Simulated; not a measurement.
A set of 12 reactions (group exchange), with CCSD(T)/CBS values in kJ/mol:

```tsv
reaction	ΔE
`[F][Mg][F]` + `CC(F)(F)CF` → `[CH3][Mg][F]` + `FCC(F)(F)F`	202.9
`B[Se]C` + `C=O` → `B[Se]C=O` + CH₄	-46.6
`[GeH3][TeH]` + `C[O][AlH2]` → `C[O][AlH][GeH3]` + H₂Te	32.9
`[CH3][In]([NH2])[SiH2][TeH]` + CH₃OH → `C[SiH2][TeH]` + `[CH3][In]([NH2])[OH]`	-96.5
`B[C](F)(Cl)[GeH3]` + `CC(=N)CF` → `BC(=N)CF` + `C[C](F)(Cl)[GeH3]`	28.0
`CCB(O)O[SiH3]` + `FC(F)[SiH3]` → `FC(F)[SiH2][SiH3]` + `CCB(O)O`	83.7
`C#C[SiH2]S[SiH3]` + `BCO` → `OCB[SiH3]` + `C#C[SiH2]S`	83.7
`CC(C)C=N` + SiH₄ → `CC([SiH3])C=N` + CH₄	-33.3
`CB(C)C=S` + `CCC(C)C(C)C` → `CC[C@@H](C)[C@H](C)CC` + `CBC=S`	51.3
`C[SiH]1CCO1` + `[CH3][SnH2][SiH3]` → `C[SiH2][SnH2][CH3]` + `C1C[SiH2]O1`	13.3
`BC` + `CO[Si](C)(O)F` → `B[Si](O)(F)OC` + `CC`	89.8
`C#CN(C)CN` + `BBC` → `CBBC` + `C#CNCN`	-60.8
```

Computed with an electronic-structure code on PBE0-D4/def2-TZVP structures; ΔE is electronic, products minus reactants. CCSD(T)/CBS is the MP2 limit (def2-TZVPP, def2-QZVPP) plus CCSD(T) − MP2 in def2-TZVPP, frozen cores. This one scheme is used for every species. Functionals use def2-TZVPP. B3LYP here is the variant with VWN-RPA as its local correlation; programs differ in this. def2 core potentials past Kr. For Ge, In, Mg, Se, Sn, Te outer-core shells are correlated without core-valence functions, which leaves a few kJ/mol of doubt a bond. Scalar relativity is left out up to krypton. One conformer a species, not always the lowest. Close contacts that the SMILES don't draw, and that count in the energies: Cl···B 2.11 Å in `B[C](F)(Cl)[GeH3]`; O···B 1.68 Å in `BCO`.

Task: Give the mean, mean absolute and largest difference (level minus CCSD(T)/CBS, kJ/mol) for: PBE-D4, PBE0-D4, ωB97X-V, ωB97M-V, r2SCAN, PBE0, B3LYP, HF/def2-TZVPP, SCS-MP2/def2-TZVPP, CCSD/def2-TZVPP, CCSD(T)/def2-TZVPP, SCS-MP2/def2-QZVPP, HF/CBS(def2), MP2/CBS(def2). (Estimate.)

Result: Computed: 
```json
{"level": "PBE-D4", "mean": "-4.3", "mean absolute": "10.4", "largest": "-26.5"}
{"level": "PBE0-D4", "mean": "-2.1", "mean absolute": "7.4", "largest": "-18.9"}
{"level": "ωB97X-V", "mean": "-0.5", "mean absolute": "2.5", "largest": "-8.3"}
{"level": "ωB97M-V", "mean": "0.6", "mean absolute": "3.4", "largest": "-12.8"}
{"level": "r2SCAN", "mean": "-1.9", "mean absolute": "6.4", "largest": "-17.6"}
{"level": "PBE0", "mean": "-2.9", "mean absolute": "7.9", "largest": "-19.4"}
{"level": "B3LYP", "mean": "-2.5", "mean absolute": "5.0", "largest": "-16.4"}
{"level": "HF/def2-TZVPP", "mean": "0.9", "mean absolute": "12.0", "largest": "-30.1"}
{"level": "SCS-MP2/def2-TZVPP", "mean": "2.3", "mean absolute": "3.6", "largest": "12.0"}
{"level": "CCSD/def2-TZVPP", "mean": "-0.2", "mean absolute": "3.8", "largest": "-7.9"}
{"level": "CCSD(T)/def2-TZVPP", "mean": "-0.2", "mean absolute": "2.6", "largest": "-9.5"}
{"level": "SCS-MP2/def2-QZVPP", "mean": "2.6", "mean absolute": "4.6", "largest": "12.8"}
{"level": "HF/CBS(def2)", "mean": "1.5", "mean absolute": "11.6", "largest": "-30.7"}
{"level": "MP2/CBS(def2)", "mean": "3.0", "mean absolute": "6.1", "largest": "16.1"}
```

The largest T1 diagnostic in the set is 0.019, for `CBC=S` (customary mark 0.02).

CCSD(T)/CBS is a level of theory with its own doubt, and the functionals carry their triple-zeta basis error, so these figures describe this set and don't rank the functionals.

Wall-clock times of runs on species here (3 to 26 atoms): PBE-D4/def2-TZVPP single point (47 runs), 0.3 to 23 s each on 2 to 6 threads, plus one NVIDIA H100 GPU for 6 of the runs; B97M-V/def2-TZVPP single point (32 runs), 0.9 to 15 s each on 2 to 6 threads, plus one NVIDIA H100 GPU for 3 of the runs; wB97M-V/def2-TZVPP single point (47 runs), 0.9 to 44 s each on 2 to 6 threads, plus one NVIDIA H100 GPU for 6 of the runs; CCSD(T)/def2-QZVPP single point (10 runs), 3 s to 4.8 min each on 2 to 4 threads, plus one NVIDIA H100 GPU for 2 of the runs; PBE0-D4/def2-TZVP relaxation (47 runs), 0.85 s to 3.9 min each on 2 to 6 threads, plus one NVIDIA H100 GPU for 7 of the runs; PBE0-D4/def2-TZVP vibrational analysis (30 runs), 1.5 s to 4.5 min each on 2 to 4 threads, plus one NVIDIA H100 GPU for one of the runs. They ran on various AMD EPYC, Arm Neoverse and Intel Xeon processors (where recorded). Some hosts and some GPUs were shared with other jobs. The program was a development build.
